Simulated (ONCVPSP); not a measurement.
**PBEsol ONCV dataset for Kr (Z = 36), scalar-relativistic all-electron reference.**

| Quantity | Value |
| --- | --- |
| Element | Kr (Z = 36) |
| Generator | ONCVPSP 4.0.1 |
| Type | optimised norm-conserving Vanderbilt (ONCV) |
| Functional | PBEsol |
| Relativity | scalar-relativistic |
| Frozen core | [Ne] |
| Valence charge | 26 |
| Reference configuration | 3s2 3p6 3d10 4s2 4p6 |
| Partial waves | 3s+4s: rc 0.70 bohr, ncon 4, nbas 9, qcut 22.3 1/bohr, 2 projectors; 3p+4p: rc 0.40 bohr, ncon 3, nbas 6, qcut 39.8 1/bohr, 2 projectors; 3d: rc 0.65 bohr, ncon 4, nbas 8, qcut 29.4 1/bohr, 1 projector |
| Local potential | polynomial inside 0.40 bohr (lpopt 5, dvloc0 1 Ha) |
| Core correction | Teter function, fcfact 5.75, rcfact 1.2 |

All-electron outer shells of the reference configuration (PBEsol, scalar-relativistic, ld1.x):

| shell | level (eV) | outermost node (bohr) | outermost maximum (bohr) |
| --- | --- | --- | --- |
| 2s | -1863.16 | 0.06 | 0.15 |
| 2p | -1647.74 | – | 0.12 |
| 3s | -263.51 | 0.22 | 0.47 |
| 3p | -194.95 | 0.20 | 0.46 |
| 3d | -81.40 | – | 0.41 |
| 4s | -23.04 | 0.64 | 1.34 |
| 4p | -9.24 | 0.67 | 1.55 |

Problem. Estimate the cutoffs (Ha) at which the residual kinetic energy of the hardest occupied pseudo-wave falls to 1 and 0.1 mHa per electron.

Solution. 568 Ha and 637 Ha.

Problem. Does the potential have ghost states?

Solution. Ghosts flagged at negative energy: p at -1461.2 eV; GHOST(+) flags only above 600 eV. A true bound ghost makes a file unfit for plane-wave use.

Problem. Which valence shell sets the plane-wave cutoff?

Solution. 3p: 568 Ha for 1 mHa per electron, against 407 Ha for 4p.

Problem. Tests: 3s2 3p6 3d10 4s2 4p5; 3s2 3p6 3d10 4s2 4p4; 3s2 3p6 3d10 4s2 4p3; 3s1 3p6 3d10 4s2 4p6. Which has the largest error in its energy relative to the reference configuration, and how large is it?

Solution. 3s1 3p6 3d10 4s2 4p6, with -86 meV (all-electron minus pseudo) on +276.26 eV.

Time and hardware: the ONCVPSP run behind this took 3.8 s of wall time on one thread (processor not recorded).
